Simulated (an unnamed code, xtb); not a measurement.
One start, two levels: [ZrF3]+ (intended: SMILES [F][Zr+]([F])[F]), bond Zr1-F4 stretched by 0.9 A.

```xyz
4

Zr    -0.3803     0.4410     0.2605
F      0.1742     1.2856    -1.2709
F      1.0352     0.4444     1.4311
F     -0.8290    -2.1710    -0.4206
```
Charge +1, spin multiplicity 1.

With GFN2-xTB as run in xtb the first stationary point (minimum) lies 61.6 kcal/mol below the start; the intended bonds are there; point group C3v.

Question: What does PBE0/def2-TZVP with def2 ECPs, restricted in the unnamed code give from the same start?

Answer: The same connectivity: the first stationary point (minimum) lies 94.7 kcal/mol below the start; the intended bonds are there; point group C3v.
Distances (Å): Zr1–F2 1.835, Zr1–F3 1.835, Zr1–F4 1.835; angles (°): F2–Zr1–F3 110.0, F2–Zr1–F4 110.0, F3–Zr1–F4 110.0.  Bonds are judged by distance (1.2 times the sum of covalent radii, 1.32 for bridging hydrogen, 1.5 where pieces are held stiffly; atoms across a flat four-ring of two O, N, S or halogen bridges, and doubly bridged s-block atoms, are not joined).
